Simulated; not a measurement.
Task: Coherent X-ray form factor from a spherical all-electron density. Calculated with a radial shooting solver on a logarithmic mesh with Libxc functionals: Dirac Kohn-Sham, PBE, spin-unpolarised, spherical densities, finite nucleus; Fermi nuclear charge, rms radius of each element as measured or else 0.836 A^(1/3) + 0.57 fm.

sin(theta)/lambda (1/angstrom),f0 (electrons)
0.05,97.205
0.1,94.931
0.15,91.470
0.2,87.219
0.25,82.579
0.3,77.885
0.4,69.166
0.5,61.853
0.6,55.880
0.8,46.795
1,40.152
1.25,33.871
1.5,28.853
2,21.149

The species is in the configuration that NIST lists as its ground one. Which atom or ion scatters so?

Result: The nobelium ion No4+, [Rn] 5f12. Extrapolating in s^2 from the first two rows gives f0(0) = 98.0, near the electron count 98; among species with that count, the fall with angle is slower the higher Z, and the table is that of Z = 102; from so few rows the species is fixed only to a neighbour or two.

Cost: the calculation behind this took 0.2 s on one thread (processor not recorded).
